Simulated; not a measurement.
Reactions of C₂H₆SSi, SMILES `CC1[SiH2]S1`.

Program: an electronic-structure code. Geometries: PBE0-D4/def2-TZVP. ΔE: electronic, gas phase. CCSD(T)/CBS adds triple-zeta CCSD(T) − MP2 to the extrapolated MP2 energy (def2 sets, frozen cores). This one scheme is used for every species. Each species was taken in one conformer, which may not be the lowest.

Task: Order these by ΔE at CCSD(T)/CBS, lowest first. (Best estimate.)
A. `CC1[SiH2]S1` + `BC(O)[SiH3]` → `BC([SiH3])OC` + `C1[SiH2]S1`
B. `CC1[SiH2]S1` + H–F → `FC1[SiH2]S1` + CH₄
C. `CC1[SiH2]S1` → `CC([SiH3])=S`
D. `CC1[SiH2]S1` + H₂S → `SC1[SiH2]S1` + CH₄
E. `CC1[SiH2]S1` + `C#CC#C` → `C#CC#CC` + `C1[SiH2]S1`

Result: E (-20.0 kJ/mol), D (+3.8 kJ/mol), A (+48.1 kJ/mol), B (+60.2 kJ/mol), C (+76.7 kJ/mol).

Largest T1 diagnostic: 0.016, for `CC([SiH3])=S`.

Wall-clock times of runs on species here: PBE0-D4/def2-TZVP vibrational analysis (11 runs), 1.2 s to 3.8 min each. They ran on 2 to 4 threads of various AMD EPYC, Arm Neoverse and Intel Xeon processors (where recorded). Some shared hosts; development build.
